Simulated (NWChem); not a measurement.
System: C4H4N2; SMILES C=C=C(N)C#N

Input file for NWChem:

```
start job
memory heap 200 mb stack 900 mb global 1100 mb
geometry units angstroms noautosym nocenter noautoz
  C      0.817254    -2.260037     0.008884
  C      0.234279    -1.092992     0.025166
  C     -0.358424     0.089145    -0.006640
  N     -1.754736     0.312795    -0.088915
  C      0.457980     1.274632    -0.041599
  N      1.104619     2.241474    -0.041374
  H      1.127586    -2.761234     0.926139
  H      1.028636    -2.785280    -0.923328
  H     -2.285994    -0.530644     0.101551
  H     -2.064491     1.068540     0.515617
end
basis spherical
  * library 6-31g*
end
dft
  xc b3lyp
  iterations 150
end
cosmo
  do_cosmo_smd true
  solvent water
end
task dft energy
```

NWChem printed, in part:

```
             Northwest Computational Chemistry Package (NWChem) 7.3.0
             --------------------------------------------------------

                             Geometry "geometry" -> ""
                             -------------------------

 Output coordinates in angstroms (scale by  1.889725989 to convert to a.u.)

  No.       Tag          Charge          X              Y              Z
 ---- ---------------- ---------- -------------- -------------- --------------
    1 C                    6.0000     0.81725400    -2.26003700     0.00888400
    2 C                    6.0000     0.23427900    -1.09299200     0.02516600
    3 C                    6.0000    -0.35842400     0.08914500    -0.00664000
    4 N                    7.0000    -1.75473600     0.31279500    -0.08891500
    5 C                    6.0000     0.45798000     1.27463200    -0.04159900
    6 N                    7.0000     1.10461900     2.24147400    -0.04137400
    7 H                    1.0000     1.12758600    -2.76123400     0.92613900
    8 H                    1.0000     1.02863600    -2.78528000    -0.92332800
    9 H                    1.0000    -2.28599400    -0.53064400     0.10155100
   10 H                    1.0000    -2.06449100     1.06854000     0.51561700

 Effective nuclear repulsion energy (a.u.)     184.4055946667

                                 NWChem DFT Module
                                 -----------------

 Summary of "ao basis" -> "ao basis" (spherical)
 ------------------------------------------------------------------------------
       Tag                 Description            Shells   Functions and Types
 ---------------- ------------------------------  ------  ---------------------
 C                           6-31g*                  6       14   3s2p1d
 N                           6-31g*                  6       14   3s2p1d
 H                           6-31g*                  2        2   2s

 in cosmo_initialize ...
 calling solv_data for solv:h2o

 solvent parameters
 solvname_short: h2o
 solvname_long:  water
 dielec:       78.4000
 dielecinf:     1.7769
 aqueous SMD model solvent descriptors
 dielec:       78.4000
 sola:          0.8200

          ---------------
          -cosmo- solvent
          ---------------
 Cosmo: York-Karplus, doi: 10.1021/jp992097l
 dielectric constant -eps-     =  78.40
 screen = (eps-1)/(eps    )    =   0.98724
 surface charge correction     = lagrangian

   van der Waals surface
 --------------------------

[...]

                                COSMO-SMD solvation results
                                ---------------------------

             internal energy in gas <Psi(g)|H|Psi(g)> =      -264.237837448615
         internal energy in solvent <Psi(s)|H|Psi(s)> =      -264.234843504369
                               delta internal energy  =         0.002993944246 (    1.88 kcal/mol)
   total free energy in solvent <Psi(s)|H+V/2|Psi(s)> =      -264.253880166920
 polarization energy contribution <Psi(s)|V/2|Psi(s)> =        -0.019036662551 (  -11.95 kcal/mol)
    total free energy in solvent including G(SMD-CDS) =      -264.245306055339
                       G(SMD-CDS) energy contribution =         0.008574111581 (    5.38 kcal/mol)
     1 M fixed-concentration free energy of solvation =        -0.007468606724 (   -4.69 kcal/mol)

                       DFT Final Molecular Orbital Analysis
                       ------------------------------------

 Vector   19  Occ=2.000000D+00  E=-3.250360D-01
              MO Center= -2.3D-01,  8.8D-01, -1.1D-01, r^2= 3.6D+00
   Bfn.  Coefficient  Atom+Function         Bfn.  Coefficient  Atom+Function
  ----- ------------  ---------------      ----- ------------  ---------------
    75     -0.340845   6 N  pz               47      0.321818   4 N  pz
    51      0.247579   4 N  pz               61     -0.237368   5 C  pz
    79     -0.215492   6 N  pz               33      0.198892   3 C  pz
    65     -0.131970   5 C  pz               37      0.130147   3 C  pz
    48     -0.116679   4 N  s                19      0.105712   2 C  pz

 Vector   20  Occ=2.000000D+00  E=-2.881248D-01
              MO Center=  4.7D-01, -1.4D+00,  1.4D-02, r^2= 2.3D+00
   Bfn.  Coefficient  Atom+Function         Bfn.  Coefficient  Atom+Function
  ----- ------------  ---------------      ----- ------------  ---------------
     3      0.354682   1 C  px               17      0.347182   2 C  px
     7      0.248990   1 C  px               21      0.204633   2 C  px
     4      0.177845   1 C  py               18      0.178067   2 C  py
     8      0.129773   1 C  py               22      0.124369   2 C  py
    60      0.101986   5 C  py               73     -0.101480   6 N  px

 Vector   21  Occ=2.000000D+00  E=-2.268849D-01
              MO Center= -6.0D-01, -2.3D-01, -8.7D-02, r^2= 3.3D+00
   Bfn.  Coefficient  Atom+Function         Bfn.  Coefficient  Atom+Function
  ----- ------------  ---------------      ----- ------------  ---------------
    47      0.380548   4 N  pz               19     -0.343909   2 C  pz
    51      0.342014   4 N  pz               23     -0.254936   2 C  pz
    33     -0.253225   3 C  pz               37     -0.173574   3 C  pz
    48     -0.151040   4 N  s                75      0.147578   6 N  pz
    88     -0.118651   8 H  s                79      0.116083   6 N  pz

 Vector   22  Occ=0.000000D+00  E=-2.997877D-02
              MO Center=  3.5D-01,  9.2D-02, -3.4D-03, r^2= 4.1D+00
   Bfn.  Coefficient  Atom+Function         Bfn.  Coefficient  Atom+Function
  ----- ------------  ---------------      ----- ------------  ---------------
    23      0.390214   2 C  pz               19      0.377319   2 C  pz
    79      0.342935   6 N  pz               75      0.307128   6 N  pz
    37     -0.286565   3 C  pz               65     -0.273318   5 C  pz
    88      0.268444   8 H  s                33     -0.261031   3 C  pz
    86     -0.261703   7 H  s                61     -0.259090   5 C  pz

[...]
```

Level: B3LYP/6-31G* (spherical d), SMD on the gas-phase geometry. Structure relaxed at the B3LYP/6-31G* (spherical d) level. Solvent: water.
